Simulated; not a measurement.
Values are calculated unless marked as measured or tabulated.
Ac+, configuration [Rn] 6d1 7s1 (not the ground configuration).

Level of theory: scalar-relativistic Kohn-Sham, PBEsol, spin-unpolarised, spherical densities, finite nucleus; Fermi nuclear charge, rms radius 5.6697 fm (a radial shooting solver on a logarithmic mesh with Libxc functionals).

Energy parts (eV):
| part | energy |
|---|---|
| total | -698919.68 |
| kinetic | 810347.71 |
| electron-nucleus | -1758992.29 |
| Hartree | 261646.25 |
| exchange-correlation | -11921.34 |

Orbitals (lengths in bohr, moments of r in powers of bohr; r(max) is where P^2 peaks; r(90%) holds 90 % of the orbital's charge):
orbital  occ.  eigenvalue (eV)  r(90%)    r(max)      <r>
1s          2        -106960.5  0.0265  0.008621  0.01434
2s          2        -19753.46  0.0939   0.05082  0.06023
2p          6        -16601.99  0.0909   0.04303  0.05563
3s          2        -4930.428   0.228    0.1436   0.1553
3p          6        -4047.351   0.238    0.1455   0.1588
3d         10        -3238.853   0.223    0.1188   0.1442
4s          2        -1228.994   0.483    0.3205   0.3379
4p          6        -939.9741   0.524    0.3409   0.3626
4d         10        -634.9393   0.559    0.3446   0.3774
4f         14        -306.6843   0.590    0.3019   0.3788
5s          2        -268.2716    1.01    0.6740   0.7142
5p          6        -180.9258    1.15    0.7485   0.8046
5d         10         -85.9483    1.40    0.8570   0.9608
6s          2         -46.3906    2.27     1.462    1.599
6p          6         -25.9165    2.84     1.748    1.968
6d          1          -7.4799    4.83     2.569    3.182
7s          1          -8.7017    5.71     3.577    3.991

The highest occupied level is 6d at -7.480 eV. The electron density at the nucleus is 5.302e+06 e/bohr^3 (large components only).

The run behind this took 0.17 s of wall time on one thread of Arm Neoverse V2. The host was shared with other jobs, which can slow a run.
